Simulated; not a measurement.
NO, charge -1, triplet, at a GFN2-xTB geometry (a state made from the parent by changing its charge; the spin is typed, not shown lowest) (a gas-phase anion, which may not be bound at this level); CASSCF(4,4)/STO-3G run with an electronic-structure code.

The input:
Input:
```yaml
crystal:
  periodic: [false, false, false]
  atoms:
    - {symbol: N, position_ang: [-0.00000000, -0.00000000, -0.69049312]}
    - {symbol: O, position_ang: [0.00000000, 0.00000000, 0.60418148]}
basis:
  gaussian:
    orbitals: STO-3G
hamiltonian:
  xc: hf
total_charge: -1
correlation: {active_space: {window: {electrons: 4, orbitals: 4}}}
magnetization: {spin_polarized: false, initial_magnetization: 2}
```

What the program printed (banner, timings and long lists left out):

```
Functional definition: HF
136 factors; integrals over basis functions are off by at most 7.8e-6 eV
mean field evaluation 1: about -3464.4086 eV, gradient 9.0e0 eV
mean field evaluation 2: about -3464.4971 eV, gradient 9.0e0 eV
mean field evaluation 4: about -3464.9460 eV, gradient 2.3e0 eV
mean field evaluation 8: about -3464.9929 eV, gradient 1.6e-2 eV
mean field -3464.99292221 eV, -127.3361412348 hartree, gradient 1.4e-6 eV, S^2 2.000000; 0 other end points of the search recorded, 0 dependent functions left out
reference -3464.99292221 eV, -127.3361412348 hartree; 9, 7 occupied and 1, 3 virtual orbitals, 136 factors
state -3465.55889769 eV, -127.3569404500 hartree
Total energy: -3465.55889769 eV, -127.3569404500 hartree
```
